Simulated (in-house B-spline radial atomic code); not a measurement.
Ionisation energies along the 26-electron series, configuration 1s2 2s2 2p6 3s2 3p6 3d3/2(4) 3d5/2(4), as differences of self-consistent energies. Dirac energy differences include first-order Breit, QED and recoil terms. NIST's values go from ground level to ground level; the uncertainty of those that are theory runs from under 0.1 % in few-electron ions to several per cent in heavy many-electron ones. Computed with a B-spline radial code for spherical atoms: Dirac-Hartree-Fock, jj configuration that fills j = l - 1/2 first, finite nuclei.

A number in brackets counts the electrons of a j subshell.

| ion | configuration after | ionisation energy (eV) | IE/(q+1)² (eV) | -ε less Coulomb ΔSCF (eV) | Breit and QED recoil part (eV) | tabulated value (eV) | computed minus tabulated (eV) |
| --- | --- | --- | --- | --- | --- | --- | --- |
| Bk71+ | [Ar] 3d3/2(4) 3d5/2(3) | 8861.1 | 1.7093 | 3.2984 | -8.0287 | 8850 | 11 |
| Cf72+ | [Ar] 3d3/2(4) 3d5/2(3) | ? | ? | ? | ? | ? | ? |
| Es73+ | [Ar] 3d3/2(4) 3d5/2(3) | 9333.5 | 1.7044 | 3.2932 | -8.6993 | 9330 | 4 |
| Fm74+ | [Ar] 3d3/2(4) 3d5/2(3) | 9574.4 | 1.7021 | 3.2905 | -9.0481 | 9570 | 4 |
| Md75+ | [Ar] 3d3/2(4) 3d5/2(3) | 9818.3 | 1.6998 | 3.2876 | -9.406 | 9810 | 8 |
| No76+ | [Ar] 3d3/2(4) 3d5/2(3) | 10065.3 | 1.6976 | 3.2846 | -9.7731 | 10060 | 5 |
| Lr77+ | [Ar] 3d3/2(4) 3d5/2(3) | 10315.3 | 1.6955 | 3.2814 | -10.15 | 10310 | 5 |
| Rf78+ | [Ar] 3d3/2(4) 3d5/2(3) | ? | ? | ? | ? | ? | ? |
| Db79+ | [Ar] 3d3/2(4) 3d5/2(3) | ? | ? | ? | ? | ? | ? |
| Sg80+ | [Ar] 3d3/2(4) 3d5/2(3) | 11084.0 | 1.6894 | 3.2712 | -11.336 | 11080 | 4 |
| Bh81+ | [Ar] 3d3/2(4) 3d5/2(3) | 11346.5 | 1.6875 | 3.2674 | -11.752 | 11340 | 6 |
| Hs82+ | [Ar] 3d3/2(4) 3d5/2(3) | 11611.9 | 1.6856 | 3.2636 | -12.177 | 11610 | 2 |

Fill in the row of Cf72+.

ionisation energy (eV): 9095.8; IE/(q+1)² (eV): 1.7068; -ε less Coulomb ΔSCF (eV): 3.2959; Breit and QED recoil part (eV): -8.3595; tabulated value (eV): 9090; computed minus tabulated (eV): 6.

Fill in the row of Rf78+.

ionisation energy (eV): 10568.5; IE/(q+1)² (eV): 1.6934; -ε less Coulomb ΔSCF (eV): 3.2781; Breit and QED recoil part (eV): -10.536; tabulated value (eV): 10560; computed minus tabulated (eV): 8.

Fill in the row of Db79+.

ionisation energy (eV): 10824.7; IE/(q+1)² (eV): 1.6914; -ε less Coulomb ΔSCF (eV): 3.2747; Breit and QED recoil part (eV): -10.931; tabulated value (eV): 10820; computed minus tabulated (eV): 5.

Timing: 24 timed runs behind this took 0.23 to 0.4 s of wall time each (median 0.31 s), on one thread (processor not recorded).
